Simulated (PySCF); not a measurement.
Identify the unknown among the candidates.

All candidates are C5H8ClFSi.

| technique | computed result |
| --- | --- |
| 1H NMR | chemical shifts (computed TMS as zero) by class: 8.23 (1 H), 5.26 (1 H), 4.88 (1 H), 4.76 (1 H), 3.93 (1 H), 3.68 (1 H), 3.10 (1 H), 1.92 (1 H) ppm [GIAO PBE0/pcSseg-1] |
| Polarisability | 96.2 au [CAM-B3LYP/def2-SVPD] |
| 13C NMR | chemical shifts (computed TMS as zero) by class: 141.2 (1 C), 128.7 (1 C), 95.6 (1 C), 31.1 (1 C), 22.4 (1 C) ppm [GIAO PBE0/pcSseg-1] |
| Triplet | lowest triplet excitation (Tamm–Dancoff): 3.81 eV [TDA CAM-B3LYP/def2-SVPD] |
| UV, first state | lowest singlet excitation: 5.69 eV (218 nm, f = 0.004) [TDDFT CAM-B3LYP/def2-SVPD] |
| Rotational structure | rotational constants A, B, C: 1.624, 1.033, 0.813 GHz [GFN2-xTB] |
| NMR, other nuclei | isotropic shieldings of nuclei other than C and H, by class: 414 (1 F), 402 (1 Si), 915 (1 Cl) ppm [GIAO PBE0/pcSseg-1] |
| Dipole | 2.02 D [CAM-B3LYP/def2-SVPD] |
| UV, strongest line | among the 8 lowest singlet transitions: S2 at 5.94 eV (209 nm, f = 0.140) [TDDFT CAM-B3LYP/def2-SVPD] |

Electronic properties: PySCF, gas phase, density fitting. Levels stand in brackets. One conformer (not necessarily the lowest) at the GFN2-xTB geometry, without solvent, vibrations or thermal averaging. NMR classes are plain means over equivalent atoms (diastereotopic ones count apart unless rotation or inversion swaps them), as if these changed places fast.

Question: Which candidate is it?
A. `FC[C@H]1C=C1[SiH2]CCl`
B. `C=C1C[Si@@H](CCl)[C@H]1F`
C. `C=C1C[C@@H]([SiH2]Cl)[C@H]1F`
D. `C#CC[C@@](F)(Cl)[SiH2]C`
E. `F[C@@H]1C=CCC[Si@@H]1Cl`

Answer: A. It is `FC[C@H]1C=C1[SiH2]CCl`. Numbering: `[F:1][CH2:2][C@H:3]1[CH:4]=[C:5]1[SiH2:6][CH2:7][Cl:8]`. Its formula, C5H8ClFSi, gives 2 degrees of unsaturation: 1 ring and 1 π bond in the structure found. 5 carbons fall into 5 classes; from least to most shielded: alkene CH carbon [C4] (141.2 ppm), fully substituted alkene carbon [C5] (128.7 ppm), sp3 C–F carbon [C2] (95.6 ppm), sp3 C–Cl carbon [C7] (31.1 ppm), allylic carbon [C3] (22.4 ppm). Hydrogen classes from least to most shielded: 1 H on an alkene CH carbon, C4 (8.23 ppm), 1 H on an sp3 C–F carbon, C2 (5.26 ppm), 1 H on an SiH2 silicon, Si6 (4.88 ppm), 1 H on an SiH2 silicon, Si6 (4.76 ppm), 1 H on an sp3 C–F carbon, C2 (3.93 ppm), 1 H on an sp3 C–Cl carbon, C7 (3.68 ppm), 1 H on an sp3 C–Cl carbon, C7 (3.10 ppm), 1 H on an allylic carbon, C3 (1.92 ppm). The other shieldings belong to: 414 ppm, alkyl fluorine [F1]; 402 ppm, SiH2 silicon [Si6]; 915 ppm, alkyl chlorine [Cl8]. The optimised geometry has point group C1 and is an asymmetric top.

The others, at the same levels:
- `C=C1C[Si@@H](CCl)[C@H]1F` fails: its computed 13C shifts are 156.1 (1 C), 121.0 (1 C), 93.9 (1 C), 30.2 (1 C), 19.7 (1 C) ppm, 1H shifts are 5.87 (1 H), 5.69 (1 H), 5.53 (1 H), 4.83 (1 H), 3.40 (1 H), 3.39 (1 H), 2.31 (1 H), 2.15 (1 H) ppm and rotational constant A is 2.677 GHz (against 1.624 GHz).
- `C=C1C[C@@H]([SiH2]Cl)[C@H]1F` fails: its computed 13C shifts are 156.0 (1 C), 120.7 (1 C), 93.6 (1 C), 30.3 (1 C), 27.8 (1 C) ppm, 1H shifts are 5.87 (1 H), 5.67 (1 H), 5.61 (1 H), 5.30 (1 H), 5.10 (1 H), 2.75 (1 H), 2.73 (1 H), 2.34 (1 H) ppm and rotational constant A is 2.854 GHz (against 1.624 GHz).
- `C#CC[C@@](F)(Cl)[SiH2]C` fails: its computed 13C shifts are 120.7 (1 C), 82.9 (1 C), 81.5 (1 C), 36.6 (1 C), -9.7 (1 C) ppm, 1H shifts are 4.68 (1 H), 4.31 (1 H), 3.36 (1 H), 3.08 (1 H), 1.61 (1 H), 0.54 (3 H) ppm and rotational constant A is 1.808 GHz (against 1.624 GHz).
- `F[C@@H]1C=CCC[Si@@H]1Cl` fails: its computed 13C shifts are 141.1 (1 C), 134.3 (1 C), 89.5 (1 C), 24.5 (1 C), 14.3 (1 C) ppm, 1H shifts are 6.58 (1 H), 6.14 (1 H), 5.36 (1 H), 5.20 (1 H), 2.50 (1 H), 1.62 (1 H), 1.17 (1 H), 0.74 (1 H) ppm and rotational constant A is 1.817 GHz (against 1.624 GHz).

Each candidate is one conformer, not necessarily the lowest. The conformers computed, where there is a choice (atom-mapped SMILES and torsion angles):
- `[F:1][CH2:2][C@H:3]1[CH:4]=[C:5]1[SiH2:6][CH2:7][Cl:8]`: F1–C2–C3–C4 -143°, C4–C5–Si6–C7 113°, C5–Si6–C7–Cl8 -66°
- `[CH2:1]=[C:2]1[CH2:3][Si@@H:4]([CH2:5][Cl:6])[C@H:7]1[F:8]`: C3–Si4–C5–Cl6 -83°
- `[CH2:1]=[C:2]1[CH2:3][C@@H:4]([SiH2:5][Cl:6])[C@H:7]1[F:8]`: C3–C4–Si5–Cl6 -74°
- `[CH:1]#[C:2][CH2:3][C@@:4]([F:5])([Cl:6])[SiH2:7][CH3:8]`: C2–C3–C4–F5 -177°, C3–C4–Si7–C8 174°

The conformers of `F[C@@H]1C=CCC[Si@@H]1Cl` aren't listed.

Wall times with 16 atoms in the input: TDDFT PBE0/def2-SVPD, 54 s; TDDFT B3LYP/def2-SVPD (3 runs), 57 s to 3.1 min each; PBE0/pcSseg-1 NMR shielding (5 runs), 29 s to 2.8 min each; TDDFT CAM-B3LYP/def2-SVPD, 2.2 min. They ran on one thread of various Arm Neoverse and Intel Xeon processors. This isn't a like-for-like benchmark. The hosts were shared with other jobs.
